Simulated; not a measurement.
Results at the PBE0-D4/def2-TZVP geometry: LUMO energy (PBE0/def2-TZVPP) -1.12 eV; LUMO energy (PBE/def2-TZVPP) -2.06 eV; zero-point energy (PBE0-D4/def2-TZVP) 126.1 kJ/mol.

(1) Which molecule gave them?
A. `[CH3][AlH][BH]O`
B. `C1=NC[Se]1`
C. `B[SiH2]CF`
D. `N#CC[SeH]`

Answers

(1) B. The others give `[CH3][AlH][BH]O`: -2.08, -2.90, 182.1; `B[SiH2]CF`: -2.62, -3.63, 173.2; `N#CC[SeH]`: -0.92, -1.86, 115.6.

Wall times of runs on species here: PBE0-D4/def2-TZVP vibrational analysis (4 runs), 93 s to 2.4 min each. They ran on 2 threads of Arm Neoverse V1 or Arm Neoverse V2. Shared hosts; development build.
